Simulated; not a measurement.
Someone proposes this structure and relaxes it. [H6NSi2]− (intended: bonds 6 H–Si, 2 N–Si), torsions set: Si1-N2-Si3-H7 = 120 deg, H4-Si1-N2-Si3 = -60 deg.

```xyz
9

Si     1.0757    -0.2616     1.0927
N     -0.4660    -0.2815     0.4598
Si    -1.2339     0.1994    -0.9390
H      1.9712    -1.0413     0.1867
H      1.7528     1.0753     1.2228
H      1.3271    -0.8555     2.4487
H     -1.9264    -0.8637    -1.7463
H     -0.2104     0.7642    -1.8664
H     -2.2902     1.2646    -0.8590
```
Charge -1, spin multiplicity 1.

Level of theory: PBE0/def2-TZVPD, restricted.

After 7 energy evaluations the energy has fallen by 0.186 eV and the intended bonds are there. The end point (C1, close to Cs): first-order saddle, 80i cm⁻¹. The set torsions now read 120, -59°. The lowest imaginary mode moves mainly H9, H7, H8, H4, H5.
Displaced along the imaginary mode, the structure relaxes by a further 0.018 eV and now the bonds are those of the previous point (now against before: another conformation, H–Si–N–Si torsions 61/180° against 0/59/63/120/121/178°). The end point (Cs): minimum. The set torsions now read 61, -61°.

Final geometry:
```xyz
9

Si     1.1066    -0.2936     1.0506
N     -0.3896     0.0449     0.4623
Si    -1.1955     0.2966    -0.9472
H      1.7442    -1.6058     0.6209
H      2.2150     0.7047     0.7536
H      1.1495    -0.3899     2.5598
H     -1.2136    -0.8439    -1.9532
H     -0.7435     1.4651    -1.8095
H     -2.6682     0.5833    -0.7525
```

Bonds are judged by distance (1.2 times the sum of covalent radii, 1.32 for bridging hydrogen, 1.5 where pieces are held stiffly; atoms across a flat four-ring of two O, N, S or halogen bridges, and doubly bridged s-block atoms, are not joined).
